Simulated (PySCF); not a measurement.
# At²⁺ (astatine, charge +2) across methods

[Xe] 4f14 5d10 6s2 6p3, high-spin 4S determinant. All numbers are calculated (PySCF 2.14, scalar relativity through the core potential, in aug-cc-pVQZ-PP with one added diffuse shell each of s, p, d, f, g type with ECP60MDF (8s8p6d4f3g, 117 functions)).

| method | E (hartree) | mean ε 6s α (eV) | mean ε 6s β (eV) | mean ε 6p α (eV) | Σ⟨r²⟩ (bohr²) | ⟨S²⟩ |
| --- | --- | --- | --- | --- | --- | --- |
| r2SCANh | -261.5532 | -39.649 | -36.239 | -25.060 | 47.64 | 3.753 |
| M06-2X | -261.3569 | -43.179 | -37.631 | -26.882 | 47.45 | 3.754 |
| r2SCAN | -261.5740 | -38.832 | -35.785 | -24.579 | 47.64 | 3.753 |
| PBE0 | -261.4625 | -40.249 | -36.924 | -25.423 | 47.70 | 3.751 |
| PBE | -261.4736 | -37.966 | -35.851 | -24.072 | 47.75 | 3.751 |
| LDA | -261.1145 | -38.188 | -36.411 | -24.170 | 47.80 | 3.751 |
| TPSSh | -261.3790 | -39.002 | -36.134 | -24.679 | 47.73 | 3.751 |

Question: Estimate the same row for UHF.

Answer: E (hartree) = -260.42002; mean ε 6s α (eV) = -45.960; mean ε 6s β (eV) = -38.687; mean ε 6p α (eV) = -28.652; Σ⟨r²⟩ (bohr²) = 48.09; ⟨S²⟩ = 3.754.

Energies and moments cover only the electrons outside the core potential. Spin-orbit coupling, which splits the p, d and f shells strongly at this Z, is absent. Spin-orbit coupling is strong in this species (close to jj coupling), so the high-spin LS determinant is a model state, not a physical level.
